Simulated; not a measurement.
Consider the ligand exchange at the Si–O bond: `NBO[SiH2]F` + `N=C=O` → `O=C=N[SiH2]F` + `NBO`.

Computed with an electronic-structure code on PBE0-D4/def2-TZVP structures; ΔE is electronic, products minus reactants. CBS: MP2 limit from def2 TZ/QZ plus the TZ coupled-cluster correction, frozen cores. This one scheme is used for every species. Functionals use def2-TZVPP. B3LYP here is the variant with VWN-RPA as its local correlation; programs differ in this. One conformer a species, not always the lowest.

`NBO[SiH2]F`:

Z-matrix (Å, degrees):
```
Si
F 1 1.594
O 1 1.625 2 109.4
H 1 1.476 2 107.3 3 117.2
H 1 1.480 2 107.3 3 -120.6
B 3 1.377 1 132.5 2 -94.5
N 6 1.392 3 119.1 1 175.4
H 6 1.200 3 120.8 1 -5.0
H 7 1.003 6 122.6 3 179.9
H 7 1.006 6 122.7 3 -0.8
```

`N=C=O`:

```xyz
4

N     0.431   -0.370   -0.514
C    -0.050    0.395    0.289
O    -0.397    1.209    1.040
H     0.016   -1.233   -0.815
```

`O=C=N[SiH2]F`:

Cartesian coordinates in Å:
```
O 2.112 0.712 2.018
C 1.367 0.393 1.185
N 0.626 0.050 0.313
Si -0.706 -0.248 -0.690
F -2.003 0.413 -0.047
H -0.470 0.383 -2.002
H -0.926 -1.704 -0.778
```

`NBO`:

Cartesian coordinates in Å:
```
N -0.921 0.401 -0.363
B 0.182 -0.334 0.077
O 1.300 0.341 0.493
H -0.928 1.406 -0.389
H -1.769 -0.031 -0.680
H 0.136 -1.536 0.087
H 2.000 -0.247 0.775
```

(1) Is it downhill or uphill in electronic energy at CCSD(T)/CBS, and by how much? (Best estimate.)

(2) What do these levels give: r2SCAN-D4, PBE0-D4, B3LYP-D4, B2PLYP, PBE, r2SCAN, PBE0, MP2/def2-TZVPP, SCS-MP2/def2-QZVPP, HF/CBS(def2), MP2/CBS(def2), CCSD/CBS(def2)? (Best estimate.)

Largest T1 diagnostic among the species: 0.018.

Results:

(1) The program gave: Uphill: ΔE = +13.2 kJ/mol.

(2) The calculation gave: r2SCAN-D4 13.0, PBE0-D4 8.6, B3LYP-D4 12.1, B2PLYP 11.9, PBE 9.2, r2SCAN 12.6, PBE0 7.8, MP2/def2-TZVPP 10.5, SCS-MP2/def2-QZVPP 11.6, HF/CBS(def2) 10.2, MP2/CBS(def2) 10.1, CCSD/CBS(def2) 12.2 kJ/mol.

Wall times of runs on species here (4 to 10 atoms): PBE0-D4/def2-TZVPP single point (4 runs), 1.1 to 3 s each on 2 to 4 threads; r2SCAN-D4/def2-TZVPP single point (4 runs), 2.4 to 4.2 s each on 2 to 4 threads; PBE0-D4/def2-TZVP relaxation (4 runs), 13 to 51 s each on 2 to 4 threads; PBE0-D4/def2-TZVP vibrational analysis (3 runs), 16 to 87 s each on 2 threads. The processor was Arm Neoverse V1 (where recorded). Some hosts were shared, and the program was a development build.
